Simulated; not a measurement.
Reactions of CH$_{3}$Cl$_{3}$Si, SMILES `C[Si](Cl)(Cl)Cl`.

Calculated with an electronic-structure code (gas phase, PBE0-D4/def2-TZVP geometries, no zero-point term in ΔE). CCSD(T)/CBS is the MP2 limit (def2-TZVPP, def2-QZVPP) plus CCSD(T) − MP2 in def2-TZVPP, frozen cores. This one scheme is used for every species. No spin–orbit coupling; open shells (•) take unrestricted orbitals. def2 core potentials past Kr. For Sn outer-core shells are correlated without core-valence functions, which leaves a few kJ/mol of doubt a bond.

Q: Order these by ΔE at CCSD(T)/CBS, lowest first. (Best estimate.)
A. `C[Si](Cl)(Cl)Cl` + `[CH3][Sn]([F])([F])[C]#N` → `N#C[Si](Cl)(Cl)Cl` + `[CH3][Sn]([CH3])([F])[F]`
B. `C[Si](Cl)(Cl)Cl` → `[CH3]`• + `Cl[Si](Cl)Cl`•
C. `C[Si](Cl)(Cl)Cl` + H₂ → `Cl[SiH](Cl)Cl` + CH₄

A: C (-1.9 kcal/mol), A (+1.6 kcal/mol), B (+98.8 kcal/mol).

Largest T1 diagnostic: 0.014, for `[CH3][Sn]([F])([F])[C]#N`.

Wall times of runs on species here: PBE0-D4/def2-TZVP vibrational analysis (9 runs), 0.15 s to 2.6 min each. They ran on 2 to 4 threads of various AMD EPYC, Arm Neoverse and Intel Xeon processors (where recorded), plus one NVIDIA H100 GPU for one of the runs. Some shared hosts and GPUs; development build.
